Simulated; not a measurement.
The numbers below are computed, except where a source is named.
All-electron atom: At VII in [Xe] 4f14 5d10 6s1 (the NIST ground configuration).

Code: a radial shooting solver on a logarithmic mesh with Libxc functionals. Model: Dirac Kohn-Sham, PBE, spin-unpolarised, spherical densities, finite nucleus; Fermi nuclear charge, rms radius 5.5391 fm.

Energy parts (hartree):
part                       energy
total                 -22911.5402
kinetic                27011.7213
electron-nucleus      -58057.4621
Hartree                 8547.6078
exchange-correlation    -413.4072

Orbitals (lengths in bohr, moments of r in powers of bohr; <r^-3> diverges for s and p1/2):
| orbital | occ. | eigenvalue (hartree) | <r^-3> | <r^4> |
|---|---|---|---|---|
| 1s1/2 | 2 | -3518.493 | - | 2.957e-07 |
| 2s1/2 | 2 | -639.4482 | - | 0.00004170 |
| 2p1/2 | 2 | -615.3693 | - | 0.00002434 |
| 2p3/2 | 4 | -519.8291 | 26570 | 0.00004101 |
| 3s1/2 | 2 | -157.9612 | - | 0.001496 |
| 3p1/2 | 2 | -146.9773 | - | 0.001286 |
| 3p3/2 | 4 | -125.4399 | 6370 | 0.001886 |
| 3d3/2 | 4 | -107.4368 | 1123 | 0.001222 |
| 3d5/2 | 6 | -102.9072 | 901.5 | 0.001368 |
| 4s1/2 | 2 | -39.17997 | - | 0.03195 |
| 4p1/2 | 2 | -34.34540 | - | 0.03329 |
| 4p3/2 | 4 | -28.96581 | 1601 | 0.04769 |
| 4d3/2 | 4 | -21.09973 | 259.1 | 0.05328 |
| 4d5/2 | 6 | -20.09612 | 202.9 | 0.05915 |
| 4f5/2 | 6 | -9.84670 | 46.58 | 0.07846 |
| 4f7/2 | 8 | -9.60774 | 43.99 | 0.08286 |
| 5s1/2 | 2 | -9.39137 | - | 0.6868 |
| 5p1/2 | 2 | -7.65891 | - | 0.8806 |
| 5p3/2 | 4 | -6.55602 | 325.4 | 1.287 |
| 5d3/2 | 4 | -4.06392 | 39.66 | 2.663 |
| 5d5/2 | 6 | -3.91313 | 30.64 | 2.982 |
| 6s1/2 | 1 | -2.98854 | - | 15.56 |

The highest occupied level is 6s1/2 at -81.322 eV. For comparison, the ionisation energy in NIST's Atomic Spectra Database is 85 eV (theoretical). In exact Kohn-Sham theory the highest level is minus the ionisation energy, but local and semilocal functionals leave it too shallow, through self-interaction and a potential that decays too fast; potentials with the right tail come closer. Summed over all electrons, <r^2> = 30.37 bohr^2, which gives a Langevin (diamagnetic) susceptibility term of -24.1 x 10^-6 cm^3/mol. The density falls to 0.001 e/bohr^3 at r = 2.91 bohr.

Beside tabulated values, note that spin-unpolarised runs miss the spin-polarisation part of the exchange energy of open shells.

Run time: the run behind this took 0.21 s of wall time on one thread (processor not recorded).
